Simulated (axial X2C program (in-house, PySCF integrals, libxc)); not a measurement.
# FrH: cheaper levels and CCSD(T), with spin–orbit coupling

All values were computed with an axial X2C code built on PySCF integrals. Two-component (2c) means X2C with spin–orbit coupling and atomic mean-field two-electron Coulomb and Gaunt terms. Basis: Fr dyall-cv3z [16s18p12d6f1g], H dyall-v3z [6s2p1d] (cores contracted in-house); Gaussian nuclei, density fitting, unrestricted open shells. Masses: Fr 223.020 u, H 1.008 u.

State: Ω = 0 (closed shell); fragments Fr + H.

```tsv
level	Re (Å)	ωe (cm⁻¹)	De (eV)
PBE0	2.515	906.0	1.65
HF	2.621	861.8	0.800
MP2	2.522	919.8	1.42
CCSD	2.547	892.3	1.65
B97-3	2.533	885.4	1.78
```

Correlated methods: 10 electrons correlated (number of frozen shells: Fr 5 s, 4 p, 3 d, 1 f; H none), 228 virtual spin orbitals or spinors in MP2, 90 natural virtuals in coupled cluster.

CCSD(T), same Hamiltonian and basis:

Re = 2.541 Å, ωe = 895.0 cm⁻¹, De = 1.65 eV; T1 = 0.013 (Lee–Taylor normalisation).

(1) Give the differences from CCSD(T) in the columns below.

The state is a single determinant with fixed occupations, the lowest that a limited PBE0 search found. Closed shells are restricted here (equal orbitals for both partners); the stretched side of such a curve lies too high. Dissociation energies refer to the lowest single-determinant-based atoms at the same level and basis. CCSD and (T) use frozen natural virtuals with an MP2 correction for the truncation; (T) itself is uncorrected, so its De runs slightly low.

Answers

(1) 

| level | ΔRe (Å) | Δωe (cm⁻¹) | ΔDe (eV) |
| --- | --- | --- | --- |
| PBE0 | -0.026 | 11 | 0.00 |
| HF | 0.080 | -33 | -0.85 |
| MP2 | -0.019 | 25 | -0.23 |
| CCSD | 0.006 | -3 | 0.00 |
| B97-3 | -0.008 | -10 | 0.13 |

Cost: 5 timed runs behind this (inputs of 2 atoms) took 3.5 to 22 s of wall time each (median 4.8 s), on one thread of Arm Neoverse V1. The hosts were shared, so the times are rough.
